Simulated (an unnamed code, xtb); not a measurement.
One start, two levels: [TiF(OH)2]+, start shape: T-shaped, trans F/O.

```xyz
6

Ti     0.1546    -0.5193     0.9022
F      0.8530     0.9610     2.4603
O     -0.5727    -2.0609    -0.7205
H     -0.7458    -1.6827    -1.5969
O      0.0304     1.2122    -0.6871
H      0.2804     2.0896    -0.3578
```
Charge +1, spin multiplicity 1.

With GFN2-xTB in xtb the first stationary point (probably a shallow saddle point (36i cm⁻¹; another run reaches a lower structure with the same bonds); C2v, trigonal planar, probably held by the symmetry of the start) lies 5.43 eV below the start; after following the imaginary mode down by a further 0.002 eV, the intended bonds are there, in a shape that is slightly pyramidal, close to trigonal planar; point group Cs.

What does PBE0/def2-TZVP, restricted in the unnamed code give from the same start?

The same connectivity: the first stationary point (first-order saddle, 96i cm⁻¹; Cs, trigonal planar, probably held by the symmetry of the start) lies 8.67 eV below the start; after following the imaginary mode down by a further 0.047 eV, the intended bonds are there, in a shape that is pyramidal, angles summing to 342°; point group Cs.
Distances (Å): Ti1–F2 1.715, Ti1–O3 1.709, Ti1–O5 1.709, O3–H4 0.966, O5–H6 0.966; angles (°): F2–Ti1–O3 113.2, F2–Ti1–O5 113.2, O3–Ti1–O5 115.3, Ti1–O3–H4 165.3, Ti1–O5–H6 165.4.  Bonds are judged by distance (1.2 times the sum of covalent radii, 1.32 for bridging hydrogen, 1.5 where pieces are held stiffly; atoms across a flat four-ring of two O, N, S or halogen bridges, and doubly bridged s-block atoms, are not joined).
